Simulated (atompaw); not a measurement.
Plane-wave convergence, PAW (atompaw) potential for C

| Quantity | Value |
| --- | --- |
| Element | C |
| Generator | atompaw 4.2.0.5 |
| Type | PAW |
| Functional | PBE |
| Relativity | scalar-relativistic |
| Frozen core | [He] |
| Valence charge | 4 |
| Reference configuration | 2s2 2p0 (charge +2) |
| Partial waves | 2s (bound): rc 2.30 bohr; 2s channel at -0.35 Ry: rc 2.30 bohr; 2p (bound, empty): rc 2.30 bohr; 2p channel at -1.4 Ry: rc 2.30 bohr |
| Local potential | vpsmatchnc scheme with l = 2 at 0.5 Ry, radius 1.65 bohr |
| Core correction | smooth core density matched at 1.45 bohr |
| Augmentation charge | sinc compensation charge, radius 1.95 bohr; PAW radius 2.30 bohr; waves and projectors: custom polynom vanderbiltortho |

The pseudo-atom Hamiltonian at the reference potential is diagonalised in spherical Bessel functions j_l(qr) that vanish at 20 bohr, with q² up to the cutoff. All-electron valence levels (Ry): 2s -2.9678, 2p -2.3347.

Q: How do the lowest levels (Ry) of each channel move with the cutoff, and are there ghosts?

A:

```csv
cutoff (Ry),s #1,s #2,p #1,d #1,d #2,f #1,f #2,Σ f·Δε (mRy)
8,-2.9659,-0.8751,-2.2644,-0.5958,-0.2934,-0.2621,-0.1473,3.7
10,-2.9675,-0.8755,-2.3172,-0.5995,-0.2947,-0.2622,-0.1474,0.6
12,-2.9676,-0.8755,-2.3316,-0.6020,-0.2957,-0.2622,-0.1474,0.4
15,-2.9676,-0.8756,-2.3340,-0.6036,-0.2963,-0.2622,-0.1474,0.4
400,-2.9678,-0.8757,-2.3347,-0.6064,-0.2973,-0.2622,-0.1474,0.0
```

Result: no extra level below or beside the all-electron valence levels (s, p, d, f tested); 10 mRy is reached at 8 Ry and 1 mRy at 10 Ry.

The cutoffs count occupied waves only; the empty 2p level needs 12 Ry at the loose tolerance.

Cost: the atompaw run behind this needed 0.35 s of wall time on one thread (processor not recorded).
